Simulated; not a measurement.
Results of a calculation; reference values are marked as such.
Kinetic energies: the exact non-interacting value of the Kohn-Sham orbitals and orbital-free approximations, as 100 (|E| - |E exact|)/|E exact|, negative where the magnitude is too small. Species: Ge3+ [Ar] 3d10 4s1; Al2+ [Ne] 3s1; Zr4+ [Kr]; V20+ [He] 2s1; K [Ar] 4s1. Code: a radial shooting solver on a logarithmic mesh with Libxc functionals. Model: non-relativistic Kohn-Sham, r2SCAN, spin-polarised, spherical densities, point nucleus; meta-GGA in the generalised Kohn-Sham scheme. Every spin shell is full or empty, so the densities are truly spherical. Functionals are evaluated on that one density, not self-consistently.

functional          Ge3+     Al2+     Zr4+     V20+        K
exact (hartree)  2073.57  241.091  3536.42  571.911  599.263
Thomas-Fermi       -6.16    -7.67    -5.65    -9.92    -6.96
von Weizsacker    -51.63   -34.95   -55.16    -7.29   -42.45
TF + vW           +42.21   +57.38   +39.19   +82.79   +50.59
TF + vW/9          -0.79    -0.44    -0.67    +0.38    -0.57
TF + vW/5          +3.51    +5.34    +3.32    +8.62    +4.55
LC94               -0.03    +0.19    +0.09    +0.18    +0.16
revAPBEK           +0.29    +0.73    +0.36    +0.94    +0.60
LKT               +22.89   +33.50   +21.00   +54.64   +28.57
PG1               +18.13   +27.38   +16.57   +47.46   +23.00
Ernzerhof          -0.41    +0.34    -0.35    +3.20    -0.02

Time and hardware: 5 timed runs behind this took 0.11 to 0.25 s of wall time each (median 0.24 s), on one thread (processor not recorded).
